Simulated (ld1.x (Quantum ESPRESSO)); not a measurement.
**Logarithmic derivatives: Dy (Z = 66), ultrasoft**

ld1.x (Quantum ESPRESSO) 7.5 input, shortened:

```
&input
   title='Dy', zed=66., rel=1, dft='PW91', iswitch=3,
   config='[Xe] 4f9 5d1 6s2 6p0'
 /
 &inputp
   pseudotype=3, tm=.true., lloc=-1, rcloc=1.70,
   nlcc=.true., new_core_ps=.true., rcore=1.65,
   which_augfun='PSQ', rmatch_augfun_nc=.true.
 /
6
5S  1  0   2.00   0.00  1.75  2.25  0.0
6S  2  0   2.00   0.00  1.75  2.25  0.0
5P  2  1   6.00   0.00  2.30  2.70  0.0
6P  3  1   0.00   0.00  2.30  2.70  0.0
5D  3  2   1.00   0.00  1.60  2.00  0.0
5D  3  2   0.00   1.50  1.60  2.00  0.0
 &test
   configts(1)='5s2 5p6 5d1 6s2 6p0'
 /
```

The phase is arctan(r·u′/u) with u = r·R(r), unwrapped; energies in Ry, scanned from -6 to 5 Ry. A pole is an energy at which the radial function vanishes at the test radius. The pseudo phase is shifted by a multiple of π to meet the all-electron one at the reference energy, and phase errors are pseudo minus all-electron; the curves can meet again beyond the range given. Levels narrower than the energy grid can be missing from the lists of poles.

```json
{"channel": "s", "radius (bohr)": "2.94", "reference energy (Ry)": "-0.32", "poles, all-electron": "-3.85, 2.20", "poles, pseudo": "-3.85, 2.21", "unbroken range about the reference energy with phases within 0.05 rad": "the whole range", "phase error 1 Ry above the reference energy (rad)": "+0.000"}
{"channel": "p", "radius (bohr)": "2.94", "reference energy (Ry)": "-0.10", "poles, all-electron": "-1.98, 3.54", "poles, pseudo": "-2.80, -1.99, 2.62", "unbroken range about the reference energy with phases within 0.05 rad": "-2.2 to 0.5", "phase error 1 Ry above the reference energy (rad)": "-0.199"}
{"channel": "d", "radius (bohr)": "2.94", "reference energy (Ry)": "-0.17", "poles, all-electron": "0.52", "poles, pseudo": "0.52", "unbroken range about the reference energy with phases within 0.05 rad": "the whole range", "phase error 1 Ry above the reference energy (rad)": "+0.000"}
```

The ghost test of this file was not conclusive. Its overlap operator is not positive definite in a basis up to 400 Ry (lowest eigenvalue p -0.34), so the file is unfit for use: the generalised eigenproblem breaks down once the basis is large enough, and its test numbers describe a broken file.

Phases in the p channel:

```csv
E (Ry),all-electron,pseudo
-6.00,1.422,4.568
-5.74,1.418,4.564
-5.48,1.414,4.561
-5.22,1.409,4.557
-4.96,1.404,4.553
-4.70,1.398,4.548
-4.44,1.391,4.543
-4.18,1.384,4.538
-3.92,1.375,4.533
-3.66,1.364,4.528
-3.40,1.350,4.526
-3.14,1.332,4.537
-2.88,1.304,4.710
-2.62,1.251,1.082
-2.36,1.066,0.963
-2.10,-1.299,-1.299
-1.84,-1.669,-1.679
-1.58,-1.745,-1.756
-1.32,-1.790,-1.799
-1.06,-1.829,-1.836
-0.80,-1.870,-1.875
-0.54,-1.920,-1.922
-0.28,-1.986,-1.986
-0.02,-2.082,-2.082
0.24,-2.239,-2.245
0.50,-2.521,-2.563
0.76,-3.039,-3.189
1.02,-3.672,-3.875
1.28,-4.087,-4.249
1.54,-4.308,-4.436
1.80,-4.434,-4.543
2.06,-4.515,-4.614
2.32,-4.572,-4.665
2.58,-4.614,-4.706
2.84,-4.647,-4.740
3.10,-4.674,-4.772
3.36,-4.698,-4.801
3.62,-4.719,-4.832
3.88,-4.738,-4.864
4.14,-4.757,-4.901
4.40,-4.775,-4.944
4.66,-4.794,-4.999
4.92,-4.815,-5.074
```

The run behind this took 2.9 s of wall time on one thread (processor not recorded).
